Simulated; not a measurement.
Question: The mean radii <r> (bohr) of the occupied orbitals of an atom or ion are listed with their occupations. Method: scalar-relativistic Kohn-Sham, PBE, spin-polarised, spherical densities, finite nucleus; Fermi nuclear charge, rms radius of each element as measured or else 0.836 A^(1/3) + 0.57 fm; computed with a radial shooting solver on a logarithmic mesh with Libxc functionals.

| orbital | occ. | <r> |
|---|---|---|
| 1s | 2 | 0.01161 |
| 2s | 2 | 0.04870 |
| 2p | 6 | 0.04692 |
| 3s | 2 | 0.1261 |
| 3p | 6 | 0.1328 |
| 3d | 10 | 0.1216 |
| 4s | 2 | 0.2696 |
| 4p | 6 | 0.2949 |
| 4d | 10 | 0.3040 |
| 4f | 14 | 0.2915 |
| 5s | 2 | 0.5329 |
| 5p | 6 | 0.5945 |
| 5d | 10 | 0.6535 |

Name the element and its charge. Open shells, if any, are filled with parallel spins first.

Answer: Z = 102, nobelium, charge +24: No24+ in [Xe] 4f14 5d10. The 1s radius gives Z: for a bare nucleus <r> = (2 gamma + 1)/(2Z) with gamma = sqrt(1 - (Z/c)^2), 0.01145 bohr for Z = 102, and screening makes it slightly larger (0.01161 here). The occupations add up to 78, and the charge is Z minus that.

Cost: the run behind this took 0.32 s on one thread (processor not recorded).
